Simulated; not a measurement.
Reaction (ligand exchange at the Si–C bond): `OC([SiH3])[AsH2]` + `[OH][Mg][Cl]` → `[SiH3][O][Mg][Cl]` + `OC[AsH2]`

Isolated molecules relaxed with PBE0-D4/def2-TZVP; ΔE leaves out vibrations. CCSD(T)/CBS is the MP2 limit (def2-TZVPP, def2-QZVPP) plus CCSD(T) − MP2 in def2-TZVPP, frozen cores. Functionals use def2-TZVPP. B3LYP here is the variant with VWN-RPA as its local correlation; programs differ in this. For As, Mg outer-core shells are correlated without core-valence functions, which leaves a few kJ/mol of doubt a bond. Scalar relativity is left out up to krypton. Each species was taken in one conformer, which may not be the lowest.

`OC([SiH3])[AsH2]`:

```xyz
11

O     1.361    0.297    1.244
C     0.486   -0.378    0.360
Si   -1.228    0.390    0.521
As    1.190   -0.295   -1.512
H     2.236   -0.098    1.188
H     0.423   -1.451    0.591
H    -1.168    1.817    0.115
H    -2.150   -0.349   -0.381
H    -1.729    0.292    1.918
H     0.456    0.973   -1.931
H     0.122   -1.198   -2.113
```

`[OH][Mg][Cl]`:

Cartesian coordinates in Å:
```
O 0.542 0.412 0.973
Mg -0.284 -0.153 -0.462
Cl -1.342 -0.812 -2.247
H 1.084 0.553 1.736
```

`[SiH3][O][Mg][Cl]`:

```xyz
7

Si   -0.035   -0.979   -0.824
O     0.009    0.256    0.215
Mg    0.058    1.617    1.362
Cl    0.118    3.277    2.760
H     0.057   -0.499   -2.234
H     1.097   -1.921   -0.589
H    -1.304   -1.751   -0.689
```

`OC[AsH2]`:

```xyz
8

O     1.375   -0.749   -0.541
C     0.128   -0.113   -0.655
As   -0.180    1.170    0.848
H     1.344   -1.354    0.204
H    -0.700   -0.825   -0.724
H     0.154    0.473   -1.575
H    -0.447    0.068    1.872
H    -1.673    1.329    0.571
```

```csv
level,ΔE (kJ/mol),difference from CCSD(T)/CBS
PBE-D4,-113.0,14.3
r2SCAN-D4,-126.7,0.6
B3LYP-D4,-127.0,0.3
B2PLYP,-133.7,-6.4
PBE,-118.2,9.1
r2SCAN,-127.9,-0.6
PBE0,-123.7,3.6
MP2/def2-TZVPP,-127.5,-0.2
SCS-MP2/def2-TZVPP,-134.2,-6.9
CCSD/def2-TZVPP,-132.8,-5.5
CCSD(T)/def2-TZVPP,-129.0,-1.7
MP2/def2-QZVPP,-127.4,-0.1
SCS-MP2/def2-QZVPP,-134.0,-6.7
HF/CBS(def2),-158.4,-31.1
MP2/CBS(def2),-125.9,1.4
CCSD/CBS(def2),-131.1,-3.8
CCSD(T)/CBS,-127.3,0
```

Largest T1 diagnostic among the species: 0.012.

In def2-TZVPP, CCSD(T) changes the Hartree–Fock value by +26.8 kJ/mol (the triples alone add +3.8 kJ/mol) and MP2 changes it by +28.3 kJ/mol. From PBE to PBE0 (25 % exact exchange), in def2-TZVPP and without D4, ΔE moves by −5.5 kJ/mol.

CCSD(T)/CBS has its own doubt, a few kJ/mol and more with outer-core shells, so smaller differences from it don't rank the levels.

Wall times of runs on species here (4 to 11 atoms): PBE-D4/def2-TZVPP single point (4 runs), 0.6 to 4.2 s each; B3LYP-D4/def2-TZVPP single point (4 runs), 0.85 to 7.5 s each; r2SCAN-D4/def2-TZVPP single point (4 runs), 1.4 to 10 s each; MP2/def2-QZVPP single point (3 runs), 18 to 25 s each; PBE0-D4/def2-TZVP relaxation (4 runs), 11 to 48 s each; PBE0-D4/def2-TZVP vibrational analysis (3 runs), 8.5 s to 2.6 min each. They ran on 2 to 4 threads of Arm Neoverse V1 or Intel Xeon Platinum 8581C (where recorded). Some hosts were shared, so the times are rough. The program was a development build.
